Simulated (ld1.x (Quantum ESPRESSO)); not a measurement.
## Logarithmic derivatives: Th, TM

* Element: thorium
* Generator: ld1.x (Quantum ESPRESSO) 7.5
* Type: norm-conserving Troullier–Martins (Kleinman–Bylander form)
* Functional: LDA (PZ)
* Relativity: scalar-relativistic
* Frozen core: [Xe] 4f14 5d10
* Valence charge: 12
* Reference configuration: 5f0 6s2 6p6 6d2 7s0.5 7p0 (charge +1.5)
* Partial waves: 6s (bound): rc 1.96 bohr; 6p (bound): rc 2.00 bohr; 5f (bound, empty): rc 1.70 bohr; 6d (bound): rc 2.36 bohr
* Local potential: the d channel
* Core correction: none

Occupied shells without a wave of their own: 7s. They enter only through the test configuration that unscreens the potential.

The phase is arctan(r·u′/u) with u = r·R(r), unwrapped; energies in Ry, scanned from -6 to 5 Ry. A pole is an energy at which the radial function vanishes at the test radius. The pseudo phase is shifted by a multiple of π to meet the all-electron one at the reference energy, and phase errors are pseudo minus all-electron; the curves can meet again beyond the range given. Levels narrower than the energy grid can be missing from the lists of poles.

| channel | radius (bohr) | reference energy (Ry) | poles, all-electron | poles, pseudo | unbroken range about the reference energy with phases within 0.05 rad | phase error 1 Ry above the reference energy (rad) |
| --- | --- | --- | --- | --- | --- | --- |
| s | 2.54 | -4.09 | -3.73 | -3.74, 1.60 | below -1.3 | -0.003 |
| p | 2.54 | -2.41 | -1.53 | -1.54 | below 1.0 | -0.002 |
| d | 2.54 | -0.88 | 1.44 | 1.33 | below 3.3 | -0.005 |
| f | 2.54 | -0.98 | -0.63 | -0.61 | below 0.6 | +0.023 |

The potential misses its own reference levels by up to 0.7 eV.

Phases in the d channel:

```csv
E (Ry),all-electron,pseudo
-6.00,1.387,1.384
-5.74,1.381,1.378
-5.48,1.375,1.372
-5.22,1.367,1.365
-4.96,1.359,1.357
-4.70,1.351,1.348
-4.44,1.341,1.338
-4.18,1.330,1.327
-3.92,1.317,1.314
-3.66,1.302,1.299
-3.40,1.284,1.281
-3.14,1.262,1.260
-2.88,1.236,1.233
-2.62,1.202,1.199
-2.36,1.157,1.154
-2.10,1.095,1.092
-1.84,1.005,1.002
-1.58,0.861,0.858
-1.32,0.612,0.610
-1.06,0.170,0.169
-0.80,-0.422,-0.422
-0.54,-0.874,-0.875
-0.28,-1.130,-1.133
-0.02,-1.278,-1.283
0.24,-1.373,-1.378
0.50,-1.438,-1.444
0.76,-1.486,-1.493
1.02,-1.523,-1.532
1.28,-1.554,-1.565
1.54,-1.581,-1.593
1.80,-1.605,-1.619
2.06,-1.627,-1.644
2.32,-1.648,-1.669
2.58,-1.669,-1.695
2.84,-1.690,-1.723
3.10,-1.713,-1.755
3.36,-1.738,-1.794
3.62,-1.766,-1.843
3.88,-1.800,-1.909
4.14,-1.842,-2.007
4.40,-1.895,-2.167
4.66,-1.969,-2.459
4.92,-2.077,-2.996
```

The run behind this took 3.1 s (wall time) on one thread (processor not recorded).
